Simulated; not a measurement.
C$_{2}$H$_{10}$Al$_{2}$O$_{2}$, singlet, geometry from GFN2-xTB (such geometries of metal compounds can be far from the true shape); PBE/STO-3G.

Input for the program:
Input:
```yaml
crystal:
  periodic: [false, false, false]
  atoms:
    - {symbol: Al, position_ang: [1.35190151, -0.25392784, -0.03063847]}
    - {symbol: Al, position_ang: [-1.35190151, 0.25392784, 0.03063847]}
    - {symbol: O, position_ang: [0.22572182, 1.19536812, 0.05275813]}
    - {symbol: C, position_ang: [0.48928968, 2.57965935, 0.20967542]}
    - {symbol: H, position_ang: [1.43332411, 2.71371721, 0.74141478]}
    - {symbol: H, position_ang: [0.55802806, 3.06333856, -0.76596406]}
    - {symbol: H, position_ang: [-0.31761012, 3.04259541, 0.78109662]}
    - {symbol: H, position_ang: [2.08651786, -0.40790565, 1.31800846]}
    - {symbol: H, position_ang: [2.03257327, -0.36578378, -1.41136041]}
    - {symbol: O, position_ang: [-0.22572182, -1.19536812, -0.05275813]}
    - {symbol: C, position_ang: [-0.48928968, -2.57965935, -0.20967542]}
    - {symbol: H, position_ang: [-1.43332411, -2.71371721, -0.74141478]}
    - {symbol: H, position_ang: [0.31761012, -3.04259541, -0.78109662]}
    - {symbol: H, position_ang: [-0.55802806, -3.06333856, 0.76596406]}
    - {symbol: H, position_ang: [-2.03257327, 0.36578378, 1.41136041]}
    - {symbol: H, position_ang: [-2.08651786, 0.40790565, -1.31800846]}
basis:
  gaussian:
    orbitals: STO-3G
hamiltonian:
  xc: pbe
output: {forces: true}
```

Output, abridged:

```
Functional definition: PBE
623 factors; integrals over basis functions are off by at most 3.7e-5 eV
mean field evaluation 1: about -19269.1216 eV, gradient 3.2e1 eV
mean field evaluation 2: about -19269.7371 eV, gradient 2.9e1 eV
mean field evaluation 4: about -19272.3032 eV, gradient 7.1e-1 eV
mean field evaluation 8: about -19272.1608 eV, gradient 4.1e-3 eV
mean field -19272.16076075 eV, -708.2388448179 hartree, gradient 5.3e-5 eV, S^2 0.000000; 0 other end points of the search recorded, 0 dependent functions left out
the calculation of the forces begins
reference -19272.16078994 eV, -708.2388458907 hartree; 32, 32 occupied and 16, 16 virtual orbitals, 623 factors
Total energy: -19272.16078994 eV, -708.2388458907 hartree
Atom 0 at     1.351902    -0.253928    -0.030638 Å, force     0.490143    -0.092064    -0.011108 eV/Å
Atom 1 at    -1.351902     0.253928     0.030638 Å, force    -0.490143     0.092064     0.011108 eV/Å
Atom 2 at     0.225722     1.195368     0.052758 Å, force    -0.497672    -2.621034    -0.236625 eV/Å
Atom 3 at     0.489290     2.579659     0.209675 Å, force    -0.129678    -0.696716     0.052349 eV/Å
Atom 4 at     1.433324     2.713717     0.741415 Å, force     0.825485     0.406021     0.492881 eV/Å
Atom 5 at     0.558028     3.063339    -0.765964 Å, force     0.132420     0.818679    -0.942168 eV/Å
Atom 6 at    -0.317610     3.042595     0.781097 Å, force    -0.599609     0.673696     0.525178 eV/Å
Atom 7 at     2.086518    -0.407906     1.318008 Å, force    -0.245047     0.047658    -0.598417 eV/Å
Atom 8 at     2.032573    -0.365784    -1.411360 Å, force    -0.219209     0.039543     0.608938 eV/Å
Atom 9 at    -0.225722    -1.195368    -0.052758 Å, force     0.497672     2.621034     0.236625 eV/Å
Atom 10 at    -0.489290    -2.579659    -0.209675 Å, force     0.129678     0.696716    -0.052349 eV/Å
Atom 11 at    -1.433324    -2.713717    -0.741415 Å, force    -0.825485    -0.406021    -0.492881 eV/Å
Atom 12 at     0.317610    -3.042595    -0.781097 Å, force     0.599609    -0.673696    -0.525178 eV/Å
Atom 13 at    -0.558028    -3.063339     0.765964 Å, force    -0.132420    -0.818679     0.942168 eV/Å
Atom 14 at    -2.032573     0.365784     1.411360 Å, force     0.219209    -0.039543    -0.608938 eV/Å
Atom 15 at    -2.086518     0.407906    -1.318008 Å, force     0.245047    -0.047658     0.598417 eV/Å
Dipole moment:     0.000000    -0.000000     0.000000 e Å
```
